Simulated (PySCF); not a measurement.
Intended: F6Mo, charge -1, doublet, at a GFN2-xTB geometry (such geometries of metal compounds can be far from the true shape) (the multiplicity is a formal guess) (all electrons, no relativity), CAMB3LYP/3-21G in PySCF.

Input for PySCF:
```python
from pyscf import gto, scf, dft

mol = gto.Mole()
mol.atom = '''
    Mo   -0.000000   -0.000000   -0.000000
    F     1.140238   -0.481208   -1.451712
    F    -1.140238    0.481208    1.451712
    F    -1.112596    0.749366   -1.122278
    F    -0.930779   -1.655156   -0.182429
    F     0.930779    1.655156    0.182429
    F     1.112596   -0.749366    1.122278
'''
mol.basis = '3-21g'
mol.charge = -1
mol.spin = 2
mol.verbose = 4
mol.build()

mf = dft.UKS(mol)
mf.xc = 'camb3lyp'
mf.kernel()
mf.analyze()
```

The log (banner, timings and long lists left out):

```
Traceback (most recent call last):
  File "input.py", line 17, in <module>
  File "site-packages/pyscf/gto/mole.py", line 2604, in build
  File "site-packages/pyscf/gto/mole.py", line 2392, in nelec
RuntimeError: Electron number 97 and spin 2 are not consistent
Note mol.spin = 2S = Nalpha - Nbeta, not 2S+1
```

Task: What went wrong, and how is it mended?

Result: spin was given the multiplicity 2S+1, but PySCF reads 2S. The program stops before any SCF cycle: `RuntimeError: Electron number 97 and spin 2 are not consistent`. Mend: spin=1.
```diff
 mol.charge = -1
-mol.spin = 2
+mol.spin = 1
 mol.build()
```
The mended run converges to -4554.95946 Eh.
